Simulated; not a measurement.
Total energies of `CCCCCCCCCCCCCC` from the program at PBE0-D4/def2-TZVP, gas phase (1 Eh = 27.2114 eV = 2625.5 kJ/mol). The reference geometry is relaxed at PBE-D4/def2-SVP.

| state | geometry | energy (Eh) |
| --- | --- | --- |
| charge 0 singlet | reference | -551.10834 |
| charge 1 doublet | reference | -550.74922 |
| charge -1 doublet | reference | -551.03537 |
| charge -1 doublet | relaxed at PBE-D4/def2-SVP | -551.03315 |
| free C atom (triplet) | – | -37.80537 |
| free H atom (doublet) | – | -0.50104 |

Single mean-field runs in def2-TZVP are fitted with def2-universal-jkfit.

(1) Work out the vertical ionisation energy to the doublet.

(2) Work out the vertical electron affinity, to the doublet.

(3) Give the fundamental gap IE − EA, the Mulliken electronegativity (IE + EA)/2 and the hardness (IE − EA)/2.

(4) How much does the charge -1 doublet relax, and what is the adiabatic electron affinity?

(5) What is the binding energy per atom against free atoms?

(1) E(charge 1 doublet) − E(charge 0 singlet) = -550.74922 − (-551.10834) = 0.35912 Eh = 9.77 eV. For comparison, −ε of the highest occupied level is 8.44 eV at this level, 1.33 eV less.

(2) E(charge 0 singlet) − E(charge -1 doublet) = -551.10834 − (-551.03537) = -0.07297 Eh = -1.99 eV; negative, so the extra electron isn't bound. The basis lacks diffuse functions, which makes affinities too small.

(3) From the values in Eh: IE − EA = 0.35912 − (-0.07297) = 0.43209 Eh = 11.76 eV; (IE + EA)/2 = 3.89 eV; (IE − EA)/2 = 5.88 eV. The HOMO–LUMO gap of the same run is 9.49 eV, 2.27 eV smaller than the fundamental gap.

(4) Relaxation: -551.03537 − (-551.03315) = -0.00222 Eh = -0.06 eV. Adiabatic electron affinity: -0.07519 Eh = -2.05 eV, without zero-point energy. 

(5) Atoms: 14 × (-37.80537) + 30 × (-0.50104) = -544.30638 Eh. Binding: -544.30638 − (-551.10834) = 6.80196 Eh = 185.09 eV, or 4.21 eV for each of 44 atoms (no zero-point energy, no counterpoise term).

At PBE0-D4/def2-TZVP the highest occupied level of the charge -1 doublet lies above zero (up to 2.96 eV). By energy differences it is unbound by 1.99 eV (vertical, against the charge 0 singlet, at PBE0-D4/def2-TZVP) and held by the finite basis. At PBE0-D4/def2-TZVP the highest occupied level of the relaxed charge -1 doublet lies above zero (up to 2.90 eV). By energy differences it is unbound by 2.05 eV (each at its own geometry, against the charge 0 singlet, at PBE0-D4/def2-TZVP) and held by the finite basis.

Timing: 4 timed runs behind this (PBE0-D4/def2-TZVP single point; inputs of 44 atoms) needed 6.5 to 15 s of wall time each, on one NVIDIA H100 GPU, with 2 threads of AMD EPYC 7R13. Launch command: `dft run in.yaml --threads 2 --pin off --events-out ev --progress --plain --max-ram 32768MiB --backend cuda --devices 0, --max-vram 18GiB`. The hosts and some GPUs were shared with other jobs. The program was a development build.
